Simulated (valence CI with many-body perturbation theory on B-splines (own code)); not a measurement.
# Level structure of Fl C

Computed by valence CI with perturbative core correlation (CI+MBPT): five valence electrons over a frozen Dirac-Fock core [Ne], a basis of 9 s, 9 p, 8 d, 6 f, 3 g, 1 h functions for each j, with the one-electron correlation potential Σ1, the two-electron term Σ2, the three-electron term Σ3, Breit, model QED; selected CI, second order for the rest (own B-spline code, finite nucleus).

The last digits are not significant, and no measured levels were compared; by estimate large intervals hold to a few tenths of a per cent, small ones and those within an open d or f shell to about a per cent. Among the levels kept, up to 630 cm⁻¹ of a level comes from second order outside the variational space, and about a tenth of that is noise between levels of different J, which matters for small intervals. The start configuration was taken from a lighter ion of the sequence.

Levels 1 to 45 of 53, with energies above the lowest level, (3s^2 3p1/2^2 3p3/2) J=3/2. "Leading %" is the weight of the configuration and term that name the level; weights of strongly mixed levels are sums over their largest components and can fall short. In the jj column 3d3/2^4 stands for four electrons in 3d with j = 3/2.

```csv
No.,Configuration,Term,J,E (× 10³ cm⁻¹),Leading %,Leading jj,g
1,3s²3p³,²P°,3/2,0.00,50,3s^2 3p1/2^2 3p3/2 (100 %),1.302
2,3s²3p²3d,²D,3/2,3271.9,44,3s^2 3p1/2^2 3d3/2 (100 %),0.762
3,3s²3p²3d,²D,5/2,8222.8,37,3s^2 3p1/2^2 3d5/2 (100 %),1.168
4,3s²3p³,⁴S°,3/2,26483,55,3s^2 3p1/2 3p3/2^2 (100 %),1.436
5,3s²3p³,²D°,5/2,26611,100,3s^2 3p1/2 3p3/2^2 (100 %),1.161
6,3s²3p³,²P°,1/2,26845,100,3s^2 3p1/2 3p3/2^2 (100 %),0.610
7,3s3p⁴,⁴P,5/2,29246,63,3s 3p1/2^2 3p3/2^2 (93 %),1.409
8,3s3p⁴,²P,3/2,29547,24,3s^2 3p1/2 3p3/2 3d3/2 (55 %),1.091
9,3s3p⁴,²S,1/2,29652,42,3s 3p1/2^2 3p3/2^2 (64 %),1.510
10,3s²3p²3d,⁴F,5/2,29665,47,3s^2 3p1/2 3p3/2 3d3/2 (98 %),0.948
11,3s²3p²3d,⁴D,1/2,29747,63,3s^2 3p1/2 3p3/2 3d3/2 (84 %),0.587
12,3s²3p²3d,⁴D,3/2,29759,24,3s^2 3p1/2 3p3/2 3d3/2 (79 %),0.914
13,3s²3p²3d,²G,7/2,29810,58,3s^2 3p1/2 3p3/2 3d3/2 (100 %),0.976
14,3s²3p²3d,²D,5/2,30324,37,3s^2 3p1/2 3p3/2 3d3/2 (96 %),1.115
15,3s²3p²3d,²P,1/2,30535,32,3s^2 3p1/2 3p3/2 3d3/2 (80 %),1.656
16,3s²3p²3d,²D,3/2,30594,24,3s^2 3p1/2 3p3/2 3d3/2 (66 %),1.171
17,3s3p³3d,⁴D°,5/2,32463,28,3s 3p1/2^2 3p3/2 3d3/2 (98 %),1.203
18,3s3p³3d,⁴D°,3/2,32483,30,3s 3p1/2^2 3p3/2 3d3/2 (97 %),1.173
19,3s3p³3d,⁴P°,1/2,32535,47,3s 3p1/2^2 3p3/2 3d3/2 (99 %),2.183
20,3s3p³3d,²F°,7/2,32622,29,3s 3p1/2^2 3p3/2 3d3/2 (99 %),1.174
21,3s3p³3d,²D°,3/2,32834,20,3s 3p1/2^2 3p3/2 3d3/2 (81 %),1.003
22,3s²3p3d²,⁴G°,5/2,32864,28,3s^2 3p1/2 3d3/2^2 (56 %),0.799
23,3s3p³3d,⁴D°,1/2,33016,37,3s 3p1/2^2 3p3/2 3d3/2 (80 %),0.531
24,3s²3p3d²,⁴G°,5/2,33246,21,3s 3p1/2^2 3p3/2 3d3/2 (58 %),0.844
25,3s²3p3d²,²P°,1/2,33841,41,3s^2 3p1/2 3d3/2^2 (80 %),0.612
26,3s²3p3d²,²D°,3/2,33945,34,3s^2 3p1/2 3d3/2^2 (79 %),0.800
27,3s²3p²3d,⁴D,7/2,34435,49,3s^2 3p1/2 3p3/2 3d5/2 (100 %),1.283
28,3s²3p²3d,²G,9/2,34584,66,3s^2 3p1/2 3p3/2 3d5/2 (100 %),1.150
29,3s²3p²3d,²P,3/2,34632,49,3s^2 3p1/2 3p3/2 3d5/2 (100 %),1.293
30,3s²3p²3d,²F,5/2,34681,41,3s^2 3p1/2 3p3/2 3d5/2 (100 %),1.073
31,3s²3p²3d,⁴P,5/2,34874,43,3s^2 3p1/2 3p3/2 3d5/2 (99 %),1.281
32,3s²3p²3d,²F,7/2,34938,70,3s^2 3p1/2 3p3/2 3d5/2 (100 %),1.116
33,3s²3p²3d,²D,3/2,35073,59,3s^2 3p1/2 3p3/2 3d5/2 (100 %),0.917
34,3s²3p²3d,²P,1/2,35095,54,3s^2 3p1/2 3p3/2 3d5/2 (99 %),1.212
35,3s3p²3d²,⁴F,3/2,35830,44,3s 3p1/2^2 3d3/2^2 (100 %),0.502
36,3s3p²3d²,⁴F,5/2,35981,21,3s 3p1/2^2 3d3/2^2 (100 %),1.009
37,3s3p²3d²,⁴P,1/2,36302,41,3s 3p1/2^2 3d3/2^2 (100 %),2.028
38,3s3p³3d,⁴F°,9/2,37180,52,3s 3p1/2^2 3p3/2 3d5/2 (99 %),1.301
39,3s3p³3d,²D°,5/2,37449,30,3s 3p1/2^2 3p3/2 3d5/2 (97 %),1.329
40,3s3p³3d,⁴D°,7/2,37548,35,3s 3p1/2^2 3p3/2 3d5/2 (96 %),1.256
41,3s3p³3d,²D°,3/2,37623,36,3s 3p1/2^2 3p3/2 3d5/2 (94 %),1.090
42,3s3p³3d,²F°,7/2,37717,26,3s 3p1/2^2 3p3/2 3d5/2 (80 %),1.148
43,3s²3p3d²,⁴F°,5/2,37868,23,3s^2 3p1/2 3d3/2 3d5/2 (63 %),1.080
44,3s²3p3d²,⁴G°,7/2,37898,47,3s^2 3p1/2 3d3/2 3d5/2 (94 %),1.002
45,3s3p³3d,²P°,1/2,37929,43,3s 3p1/2^2 3p3/2 3d5/2 (89 %),0.849
```

The ionisation energy to 3s²3p² ³P0 of the next ion comes out as 16796 eV. All 53 levels together are meant to be complete up to 39466 × 10³ cm⁻¹.

The run behind this needed 2.7 min (wall time) on one thread of Arm Neoverse V1. The host was shared, so the time is rough.
